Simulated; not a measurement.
Species: Fm6+. Configuration: [Rn] 5f8 (the NIST ground configuration). Method: scalar-relativistic Kohn-Sham, BLYP, spin-polarised, spherical densities, finite nucleus; open shells are filled with parallel spins first (spin-orbit coupling, left out, can overturn this in heavy ions); Fermi nuclear charge, rms radius 5.89 fm (estimated from 0.836 A^(1/3) + 0.57 fm); computed with a radial shooting solver on a logarithmic mesh with Libxc functionals.

Radial electron density D(r) = 4 pi r^2 rho(r):

r (bohr),D(r) (e/bohr),spin D(r)
0.001029,35.87,-0.0000659
0.001188,42.35,-0.0000771
0.001373,49.72,-0.0000896
0.001598,58.51,-0.000104
0.001845,67.77,-0.000119
0.002131,77.87,-0.000135
0.002461,88.64,-0.000151
0.002842,99.84,-0.000166
0.003283,111.1,-0.000181
0.003791,121.9,-0.000194
0.004378,131.8,-0.000205
0.005056,139.9,-0.000214
0.005839,145.7,-0.000222
0.006744,148.6,-0.000232
0.007788,148.4,-0.000249
0.008995,145.2,-0.000281
0.01039,139.9,-0.000342
0.012,134.1,-0.000448
0.01385,129.8,-0.000615
0.01613,129.6,-0.000878
0.01863,135.6,-0.00122
0.02151,148.2,-0.00164
0.02484,165.7,-0.00212
0.02869,184.1,-0.00256
0.03314,197.8,-0.00273
0.03827,201.7,-0.00210
0.0442,194.1,0.000640
0.05104,178.7,0.00846
0.05895,164.2,0.0276
0.06808,160.2,0.0697
0.07862,170.2,0.154
0.0908,187.4,0.307
0.1049,197.3,0.556
0.1211,188.1,0.917
0.1399,161.8,1.37
0.1628,134.3,1.85
0.188,126.6,2.15
0.2172,137.1,2.12
0.2508,147.4,1.66
0.2896,138.5,0.880
0.3345,109.7,0.157
0.3863,77.42,0.0148
0.4461,57.81,0.865
0.5152,52.35,2.71
0.595,51.26,5.00
0.6872,46.28,6.88
0.7936,37.27,7.66
0.9166,28.24,7.16
1.059,21.43,5.73
1.222,16.28,3.95
1.412,11.61,2.31
1.644,7.026,1.08
1.898,3.616,0.420
2.192,1.497,0.127
2.532,0.4851,0.0278
2.924,0.1190,0.00391
3.377,0.02091,0.000222
3.9,0.002469,-0.0000247
4.504,0.0001876,-0.00000552

D(r) has 4 maxima, at r = 0.00719, 0.0374, 0.106, 0.255 bohr, and minima at 0.0150, 0.0659, 0.184 bohr, inside which lie 1.81, 10.70, 30.17 electrons.

The calculation behind this needed 0.43 s (wall time) on one thread (processor not recorded).
